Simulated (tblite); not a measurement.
C₇H₁₀B₂O.
Atom-mapped SMILES: `[BH2:1][O:2][BH:3]/[CH:4]=[CH:5]\[C@@H:6]([C:7]#[CH:8])[CH:9]=[CH2:10]` (hydrogens: H11, H12 on B1; H13 on B3; H14 on C4; H15 on C5; H16 on C6; H17 on C8; H18 on C9; H19, H20 on C10)

Computed with GFN2-xTB (tblite), gas phase: L-BFGS steps from a force-field or distance-geometry start until the largest atomic force falls under 0.01 eV/Å.

At the end of the run (lengths in Å): B1–O2 1.294, O2–B3 1.305, C6–H16 1.092, B1–H12 1.181, C9=C10 1.319, B1–H11 1.181, B3–C4 1.569, B1–O2–B3 178.3°, O2–B3–C4 118.6°, B3–C4–C5 128.7°, C7–C6–C9 109.6°, O2–B3–C4–C5 -176°, B3–C4–C5–C6 0°, C4–C5–C6–C7 127°, H15–C5–C6–C7 -53°, H16–C6–C5–C4 7°.

Question: These geometries were met on the way; a selection of coordinates is given. Order them by energy above the end point, lowest first.
A. B1–O2 1.302, O2–B3 1.311, C6–H16 1.082, B1–H12 1.207, C9=C10 1.317, B1–H11 1.204, B3–C4 1.588, B1–O2–B3 171.4°, O2–B3–C4 123.6°, B3–C4–C5 131.1°, C7–C6–C9 114.7°, O2–B3–C4–C5 -135°, B3–C4–C5–C6 11°, C4–C5–C6–C7 63°, H15–C5–C6–C7 -117°, H16–C6–C5–C4 -55°
B. B1–O2 1.464, O2–B3 1.446, C6–H16 1.124, B1–H12 1.174, C9=C10 1.343, B1–H11 1.182, B3–C4 1.574, B1–O2–B3 106.5°, O2–B3–C4 120.9°, B3–C4–C5 125.9°, C7–C6–C9 110.0°, O2–B3–C4–C5 179°, B3–C4–C5–C6 2°, C4–C5–C6–C7 72°, H15–C5–C6–C7 -106°, H16–C6–C5–C4 -47°
C. B1–O2 1.319, O2–B3 1.336, C6–H16 1.088, B1–H12 1.184, C9=C10 1.323, B1–H11 1.186, B3–C4 1.551, B1–O2–B3 138.4°, O2–B3–C4 117.3°, B3–C4–C5 123.8°, C7–C6–C9 111.5°, O2–B3–C4–C5 -157°, B3–C4–C5–C6 -6°, C4–C5–C6–C7 76°, H15–C5–C6–C7 -105°, H16–C6–C5–C4 -40°
D. B1–O2 1.305, O2–B3 1.312, C6–H16 1.100, B1–H12 1.174, C9=C10 1.323, B1–H11 1.174, B3–C4 1.591, B1–O2–B3 172.6°, O2–B3–C4 124.4°, B3–C4–C5 134.3°, C7–C6–C9 111.9°, O2–B3–C4–C5 -141°, B3–C4–C5–C6 18°, C4–C5–C6–C7 62°, H15–C5–C6–C7 -118°, H16–C6–C5–C4 -55°
E. B1–O2 1.299, O2–B3 1.304, C6–H16 1.104, B1–H12 1.180, C9=C10 1.322, B1–H11 1.181, B3–C4 1.565, B1–O2–B3 172.3°, O2–B3–C4 121.2°, B3–C4–C5 132.1°, C7–C6–C9 111.1°, O2–B3–C4–C5 -137°, B3–C4–C5–C6 16°, C4–C5–C6–C7 66°, H15–C5–C6–C7 -107°, H16–C6–C5–C4 -51°

Answer: E (0.233 eV), D (0.379 eV), A (0.637 eV), C (1.075 eV), B (1.753 eV).

| step | E above end (eV) | rms distance from the end, all atoms (Å) | largest force (eV/Å) | rms shift of all bonds from the end (Å) |
| --- | --- | --- | --- | --- |
| 42 | 0.233 | 1.306 | 0.334 | 0.006 |
| 34 | 0.379 | 1.329 | 0.408 | 0.008 |
| 28 | 0.637 | 1.336 | 0.752 | 0.012 |
| 9 | 1.075 | 1.336 | 0.498 | 0.011 |
| 0 | 1.753 | 1.351 | 3.845 | 0.052 |

Rows stand in the order of the answer.

Timing: the GFN2-xTB geometry optimisation behind this (20 atoms in its input) took 3.1 s of wall time on one thread of Arm Neoverse N1, with a peak memory of 0.18 GiB. The host was shared with other jobs.
